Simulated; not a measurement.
Reaction (atomization): `C#[C][GeH2][GaH2]` → 2 C• + Ga• + Ge• + 5 H•

Computed with an electronic-structure code on PBE0-D4/def2-TZVP structures; ΔE is electronic, products minus reactants. CCSD(T)/CBS is the MP2 limit (def2-TZVPP, def2-QZVPP) plus CCSD(T) − MP2 in def2-TZVPP, frozen cores. This one scheme is used for every species, atoms too. For atomizations the MP2-based limit and the directly extrapolated one differ by several kJ/mol either way, and by 10 to 25 for some Ge, Se and Sn compounds, so smaller differences from it don't rank the levels. DFT in def2-TZVPP. No spin–orbit coupling; open shells (•) take unrestricted orbitals. Spin–orbit coupling would lower the free atoms: a little for C; clearly for Ga, Ge. Bonds to Ga, Ge are less sure, by a few kJ/mol each and by 10 to 20 or more in all where they break to atoms, as the def2 sets lack core-valence functions. Scalar relativity is left out up to krypton.

```tsv
level	ΔE (kJ/mol)
PBE0-D4	2854.1
r2SCANh-D4	2856.3
r2SCAN0-D4	2831.2
BLYP	2789.0
HF/def2-SVP	2093.9
CCSD(T)/def2-SVP	2720.2
HF/def2-TZVPP	2075.3
MP2/def2-QZVPP	2885.1
```

(1) What does CCSD(T)/CBS give? (Best estimate.)

Largest T1 diagnostic among the species: 0.013.

Answers

(1) The calculation gave: +2875.7 kJ/mol. The listed levels differ from it by -21.6, -19.4, -44.5, -86.7, -781.8, -155.5, -800.4, 9.4 kJ/mol.

From r2SCAN to r2SCAN0 (25 % exact exchange), in def2-TZVPP and without D4, ΔE moves by −44.0 kJ/mol: exact exchange takes away binding that semilocal exchange gives to molecules. Leaving LDA and LC-ωPBE aside and taking each functional with its dispersion term where it has one, the values, not all of them listed here, spread over 113.2 kJ/mol, from BHLYP-D4 to PBE-D4. LDA lies +384.9 kJ/mol from PBE without D4, its usual overbinding. At CCSD(T), def2-SVP lies −155.5 kJ/mol from the extrapolated value and def2-TZVPP −49.8 kJ/mol: correlation converges slowly with the basis, and small sets miss more of it in the bonded molecule than in its fragments.

Wall times of runs on species here (9 atoms): PBE-D4/def2-TZVPP single point, 2 s; PBE0-D4/def2-TZVPP single point, 2.7 s; r2SCAN0-D4/def2-TZVPP single point, 4.2 s; CCSD(T)/def2-SVP single point, 7 s; PBE0-D4/def2-TZVP relaxation, 83 s; CCSD(T)/def2-TZVPP single point, 2 min. They ran on 4 threads of Arm Neoverse V2. The hosts were shared, so the times are rough. The program was a development build.
